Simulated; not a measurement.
The nuclear charge of the berkelium ion Bk+ is varied continuously with 96 electrons held in [Rn] 5f9 7s1. Method: scalar-relativistic Kohn-Sham, r2SCAN, spin-polarised, spherical densities, finite nucleus; open shells are filled with parallel spins first (spin-orbit coupling, left out, can overturn this in heavy ions); meta-GGA in the generalised Kohn-Sham scheme; Fermi nuclear charge, rms radius 5.82 fm (estimated from 0.836 A^(1/3) + 0.57 fm); computed with a radial shooting solver on a logarithmic mesh with Libxc functionals. By the Hellmann-Feynman theorem dE/dZ = E(electron-nucleus)/Z, the electronic potential at the nucleus (averaged over a nucleus of fixed radius). The scalar-relativistic energy here is not variational (the density holds large components alone), so the two differ by a part that grows with Z.

[
 {"Z": "96.5", "E (hartree)": "-31625.5068", "E(electron-nucleus)/Z (hartree)": "-836.737", "HOMO": "5f", "e(HOMO) (eV)": "-1.815", "<r> HOMO (bohr)": "1.394"},
 {"Z": "96.6", "E (hartree)": "-31710.4586", "E(electron-nucleus)/Z (hartree)": "-838.259", "HOMO": "5f", "e(HOMO) (eV)": "-2.886", "<r> HOMO (bohr)": "1.359"},
 {"Z": "96.7", "E (hartree)": "-31795.5679", "E(electron-nucleus)/Z (hartree)": "-839.782", "HOMO": "5f", "e(HOMO) (eV)": "-4.010", "<r> HOMO (bohr)": "1.331"},
 {"Z": "96.8", "E (hartree)": "-31880.8348", "E(electron-nucleus)/Z (hartree)": "-841.306", "HOMO": "5f", "e(HOMO) (eV)": "-5.180", "<r> HOMO (bohr)": "1.309"},
 {"Z": "96.9", "E (hartree)": "-31966.2595", "E(electron-nucleus)/Z (hartree)": "-842.831", "HOMO": "5f", "e(HOMO) (eV)": "-6.388", "<r> HOMO (bohr)": "1.288"},
 {"Z": "97", "E (hartree)": "-32051.8420", "E(electron-nucleus)/Z (hartree)": "-844.358", "HOMO": "5f", "e(HOMO) (eV)": "-7.633", "<r> HOMO (bohr)": "1.271"},
 {"Z": "97.1", "E (hartree)": "-32137.5826", "E(electron-nucleus)/Z (hartree)": "-845.886", "HOMO": "5f", "e(HOMO) (eV)": "-8.911", "<r> HOMO (bohr)": "1.254"},
 {"Z": "97.2", "E (hartree)": "-32223.4814", "E(electron-nucleus)/Z (hartree)": "-847.416", "HOMO": "5f", "e(HOMO) (eV)": "-10.221", "<r> HOMO (bohr)": "1.239"},
 {"Z": "97.3", "E (hartree)": "-32309.5387", "E(electron-nucleus)/Z (hartree)": "-848.947", "HOMO": "5f", "e(HOMO) (eV)": "-11.560", "<r> HOMO (bohr)": "1.225"},
 {"Z": "97.4", "E (hartree)": "-32395.7545", "E(electron-nucleus)/Z (hartree)": "-850.480", "HOMO": "7s", "e(HOMO) (eV)": "-12.767", "<r> HOMO (bohr)": "3.419"},
 {"Z": "97.5", "E (hartree)": "-32482.1291", "E(electron-nucleus)/Z (hartree)": "-852.015", "HOMO": "7s", "e(HOMO) (eV)": "-13.556", "<r> HOMO (bohr)": "3.375"},
 {"Z": "97.6", "E (hartree)": "-32568.6627", "E(electron-nucleus)/Z (hartree)": "-853.551", "HOMO": "7s", "e(HOMO) (eV)": "-14.358", "<r> HOMO (bohr)": "3.333"},
 {"Z": "97.7", "E (hartree)": "-32655.3554", "E(electron-nucleus)/Z (hartree)": "-855.089", "HOMO": "7s", "e(HOMO) (eV)": "-15.174", "<r> HOMO (bohr)": "3.293"},
 {"Z": "97.8", "E (hartree)": "-32742.2076", "E(electron-nucleus)/Z (hartree)": "-856.629", "HOMO": "7s", "e(HOMO) (eV)": "-16.003", "<r> HOMO (bohr)": "3.254"},
 {"Z": "97.9", "E (hartree)": "-32829.2193", "E(electron-nucleus)/Z (hartree)": "-858.171", "HOMO": "7s", "e(HOMO) (eV)": "-16.844", "<r> HOMO (bohr)": "3.216"},
 {"Z": "98", "E (hartree)": "-32916.3908", "E(electron-nucleus)/Z (hartree)": "-859.715", "HOMO": "7s", "e(HOMO) (eV)": "-17.698", "<r> HOMO (bohr)": "3.180"}
]

The central difference of E at Z = 97 is -856.616 hartree, to compare with the third column; the second derivative is -15.8 hartree.

Timing: 16 timed runs behind this took 0.23 to 0.56 s of wall time each (median 0.24 s), on one thread (processor not recorded).
